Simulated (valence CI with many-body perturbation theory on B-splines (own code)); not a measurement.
E1 transitions of Hs25+

Calculated by relativistic CI+MBPT: five valence electrons over a frozen Dirac-Fock core [Xe] 4f14 5d10, a basis of 7 s, 7 p, 7 d, 7 f, 4 g, 2 h functions for each j, with the one-electron correlation potential Σ1, the two-electron term Σ2, the three-electron term Σ3, Breit, model QED; selected CI, second order for the rest, scaled by the run's own slope (own B-spline code, finite nucleus).

No measured levels were compared; by estimate terms of the open shell hold to a few per cent of their energy, and close levels can change places; configurations with another count of f electrons can be misplaced by thousands of cm⁻¹. Among the levels kept, up to 1100 cm⁻¹ of a level comes from second order outside the variational space, and about a tenth of that is noise between levels of different J, which matters for small intervals. The start configuration was taken from a lighter ion of the sequence.

Lines 51 to 100 of 528 in falling wavelength, among levels below 224880 cm⁻¹, chosen from the strongest by gf and those to the six lowest levels. Wavelengths and rates use the calculated energies, so an error of 2000 cm⁻¹ moves a line at 2339 Å by 4.7 % and its rate by three times that or more. Electric multipoles are in the length gauge, E1 and E2 with the static RPA response of the core. Weak lines are less certain than strong ones. Lines between different terms over intervals too small for the method are left out, as are lines whose strength nearly cancels. Where a level lies close to another of its J and parity, the split of strength between their lines is uncertain. The highest levels of a list are the least certain.

Levels are named by their leading jj configuration (3d3/2^4 stands for four electrons in 3d with j = 3/2), which in mixed levels can hold well under half, so a name can repeat and another be missing. Letters in brackets count levels of one name in rising energy.

```tsv
λ vac (Å)	Upper	Lower	A (s⁻¹)	S (a.u.)
2339	(5f5/2^3 5f7/2 6s) J=7/2 [d]	(5f5/2^2 5f7/2 6s^2) J=9/2 [b]	3.64e+04	1.84e-03
2297	(5f5/2^2 5f7/2^2 6s) J=11/2 [j]	(5f5/2 5f7/2^2 6s^2) J=9/2 [c]	7.26e+03	5.21e-04
2285	(5f5/2^4 5f7/2) J=3/2 [a]	(5f5/2^3 5f7/2 6s) J=5/2 [c]	1.20e+04	2.82e-04
2260	(5f5/2^3 5f7/2 6s) J=9/2 [e]	(5f5/2^2 5f7/2 6s^2) J=9/2 [b]	2.02e+04	1.15e-03
2253	(5f5/2^2 5f7/2^2 6s) J=19/2 [b]	(5f5/2 5f7/2^2 6s^2) J=17/2	3.68e+03	4.16e-04
2214	(5f5/2^4 5f7/2) J=5/2 [a]	(5f5/2^3 5f7/2 6s) J=7/2 [c]	9.49e+03	3.05e-04
2200	(5f5/2^2 5f7/2^2 6s) J=5/2 [j]	(5f5/2 5f7/2^2 6s^2) J=7/2 [c]	2.75e+04	8.67e-04
2198	(5f5/2^3 5f7/2 6s) J=9/2 [c]	(5f5/2^2 5f7/2 6s^2) J=7/2 [b]	2.03e+04	1.06e-03
2189	(5f5/2^2 5f7/2^2 6s) J=13/2 [c]	(5f5/2 5f7/2^2 6s^2) J=11/2 [a]	7.78e+03	5.64e-04
2183	(5f5/2^2 5f7/2^2 6s) J=9/2 [d]	(5f5/2^2 5f7/2 6s^2) J=7/2 [c]	5.21e+03	2.67e-04
2178	(5f5/2 5f7/2^3 6s) J=9/2 [c]	(5f7/2^3 6s^2) J=9/2	5.30e+03	2.71e-04
2165	(5f5/2^3 5f7/2 6s) J=7/2 [c]	(5f5/2^2 5f7/2 6s^2) J=5/2 [a]	1.14e+04	4.55e-04
2156	(5f5/2^4 5f7/2) J=9/2 [a]	(5f5/2^3 5f7/2 6s) J=9/2 [c]	5.77e+03	2.85e-04
2148	(5f5/2^3 5f7/2^2) J=17/2	(5f5/2^2 5f7/2^2 6s) J=17/2 [c]	9.15e+03	8.05e-04
2098	(5f5/2^2 5f7/2^2 6s) J=11/2 [b]	(5f5/2^2 5f7/2 6s^2) J=9/2 [b]	7.56e+03	4.14e-04
2059	(5f5/2^3 5f7/2^2) J=3/2	(5f5/2^2 5f7/2^2 6s) J=5/2 [c]	1.98e+04	3.42e-04
2028	(5f5/2 5f7/2^3 6s) J=13/2 [c]	(5f7/2^3 6s^2) J=15/2	5.18e+03	2.99e-04
2027	(5f5/2^2 5f7/2^2 6s) J=17/2 [d]	(5f5/2 5f7/2^2 6s^2) J=17/2	2.05e+04	1.52e-03
2022	(5f5/2 5f7/2^3 6s) J=15/2 [a]	(5f5/2 5f7/2^2 6s^2) J=13/2 [b]	3.76e+03	2.46e-04
2020	(5f5/2^2 5f7/2^2 6s) J=9/2 [c]	(5f5/2 5f7/2^2 6s^2) J=9/2 [a]	7.27e+03	2.96e-04
2013	(5f5/2^4 6s) J=9/2	(5f5/2^3 6s^2) J=9/2	2.12e+03	8.54e-05
2011	(5f5/2^2 5f7/2^2 6s) J=11/2 [f]	(5f5/2 5f7/2^2 6s^2) J=9/2 [b]	8.90e+03	4.29e-04
2005	(5f5/2^3 5f7/2^2) J=17/2	(5f5/2^2 5f7/2^2 6s) J=15/2 [c]	8.14e+03	5.82e-04
2001	(5f5/2^2 5f7/2^2 6s) J=9/2 [f]	(5f5/2^2 5f7/2 6s^2) J=7/2 [c]	9.67e+03	3.82e-04
1984	(5f5/2^2 5f7/2^2 6s) J=5/2 [g]	(5f5/2 5f7/2^2 6s^2) J=3/2 [b]	1.92e+04	4.45e-04
1966	(5f5/2^2 5f7/2^2 6s) J=15/2 [e]	(5f5/2 5f7/2^2 6s^2) J=17/2	4.59e+03	2.75e-04
1949	(5f5/2^3 5f7/2^2) J=5/2 [b]	(5f5/2^2 5f7/2^2 6s) J=3/2 [e]	1.67e+04	3.67e-04
1947	(5f5/2^4 5f7/2) J=9/2 [b]	(5f5/2^3 5f7/2 6s) J=7/2 [d]	1.40e+04	5.09e-04
1945	(5f5/2^2 5f7/2^2 6s) J=7/2 [k]	(5f5/2 5f7/2^2 6s^2) J=7/2 [b]	1.83e+04	5.32e-04
1941	(5f5/2^2 5f7/2^2 6s) J=9/2 [k]	(5f5/2 5f7/2^2 6s^2) J=9/2 [c]	7.89e+03	2.85e-04
1935	(5f5/2^4 5f7/2) J=1/2	(5f5/2^3 5f7/2 6s) J=3/2 [b]	4.69e+04	3.36e-04
1927	(5f5/2^2 5f7/2^2 6s) J=17/2 [e]	(5f5/2 5f7/2^2 6s^2) J=17/2	1.84e+04	1.17e-03
1921	(5f5/2^4 5f7/2) J=9/2 [a]	(5f5/2^3 5f7/2 6s) J=11/2 [c]	1.03e+04	3.59e-04
1917	(5f5/2^5) J=5/2	(5f5/2^4 6s) J=5/2	1.84e+04	3.85e-04
1912	(5f5/2^3 5f7/2^2) J=9/2 [a]	(5f5/2^2 5f7/2^2 6s) J=11/2 [c]	9.99e+03	3.45e-04
1886	(5f5/2^4 5f7/2) J=11/2 [b]	(5f5/2^3 5f7/2 6s) J=13/2 [c]	2.56e+04	1.02e-03
1883	(5f5/2^4 5f7/2) J=5/2 [b]	(5f5/2^3 5f7/2 6s) J=7/2 [e]	1.55e+04	3.06e-04
1881	(5f5/2^2 5f7/2^2 6s) J=17/2 [c]	(5f5/2 5f7/2^2 6s^2) J=15/2	3.71e+03	2.19e-04
1852	(5f5/2^4 5f7/2) J=3/2 [b]	(5f5/2^3 5f7/2 6s) J=1/2 [b]	3.21e+04	4.02e-04
1841	(5f5/2^3 5f7/2 6s) J=9/2 [c]	(5f5/2^2 5f7/2 6s^2) J=7/2 [a]	7.48e+03	2.30e-04
1839	(5f5/2^2 5f7/2^2 6s) J=13/2 [d]	(5f5/2 5f7/2^2 6s^2) J=11/2 [a]	1.07e+04	4.59e-04
1834	(5f5/2^3 5f7/2^2) J=17/2	(5f5/2^2 5f7/2^2 6s) J=17/2 [b]	3.82e+03	2.09e-04
1830	(5f5/2^3 5f7/2 6s) J=7/2 [e]	(5f5/2^2 5f7/2 6s^2) J=5/2 [b]	1.13e+04	2.72e-04
1828	(5f5/2^2 5f7/2^2 6s) J=11/2 [e]	(5f5/2 5f7/2^2 6s^2) J=11/2 [a]	1.27e+04	4.60e-04
1807	(5f5/2^2 5f7/2^2 6s) J=11/2 [i]	(5f5/2 5f7/2^2 6s^2) J=11/2 [b]	6.03e+03	2.11e-04
1807	(5f5/2^3 5f7/2 6s) J=5/2 [e]	(5f5/2^2 5f7/2 6s^2) J=5/2 [b]	1.30e+04	2.28e-04
1805	(5f5/2^4 5f7/2) J=7/2 [a]	(5f5/2^3 5f7/2 6s) J=5/2 [a]	1.16e+04	2.70e-04
1789	(5f5/2^2 5f7/2^2 6s) J=9/2 [d]	(5f5/2 5f7/2^2 6s^2) J=7/2 [a]	1.89e+04	5.34e-04
1789	(5f5/2^2 5f7/2^2 6s) J=9/2 [h]	(5f5/2 5f7/2^2 6s^2) J=11/2 [b]	2.18e+04	6.16e-04
1788	(5f5/2^2 5f7/2^2 6s) J=7/2 [j]	(5f5/2 5f7/2^2 6s^2) J=5/2 [b]	1.94e+04	4.37e-04
```

Cost: the run behind this took 29 min of wall time on one thread of Intel Xeon at 2.3 GHz. The host was shared with other jobs.
